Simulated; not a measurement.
Values are calculated unless marked as measured or tabulated.
Effect of the nuclear size on the radium ion Ra+, [Rn] 7s1. Code: a radial shooting solver on a logarithmic mesh with Libxc functionals. Model: Dirac Kohn-Sham, exchange-only LDA, spin-unpolarised, spherical densities, finite nucleus; Fermi nuclear charge, rms radius 5.7211 fm. The rms radius is varied about that value; shifts are against it.

| rms radius (fm) | total energy shift (eV) | density at nucleus (e/bohr^3) | 1s1/2 shift (meV) | 2s1/2 shift (meV) | 6s1/2 shift (meV) | 6p1/2 shift (meV) | 7s1/2 shift (meV) | 7p1/2 (empty) shift (meV) |
|---|---|---|---|---|---|---|---|---|
| 4.8458 | -69.7 | 4.805e+06 | -27300 | -4410 | -10.4 | 0.922 | -1.08 | 0.323 |
| 5.435 | -23.4 | 4.532e+06 | -9180 | -1480 | -3.50 | 0.309 | -0.364 | 0.108 |
| 5.7211 | 0 | 4.415e+06 | 0.000 | 0.000 | 0.000 | 0.000 | 0.000 | 0.000 |
| 6.0415 | 26.9 | 4.294e+06 | 10600 | 1700 | 4.02 | -0.355 | 0.418 | -0.125 |
| 6.7166 | 86.0 | 4.067e+06 | 33700 | 5440 | 12.8 | -1.13 | 1.33 | -0.398 |

Slopes of the eigenvalues against <r^2> in GHz/fm^2, as finite differences over the two radii next to the reference (eigenvalue slopes, not the field-shift constants of lines): 1s1/2 686000, 2s1/2 111000, 6s1/2 261, 6p1/2 -23.1, 7s1/2 27.2, 7p1/2 (empty) -8.10.

Timing: 5 timed runs behind this took 0.18 s of wall time each, on one thread (processor not recorded).
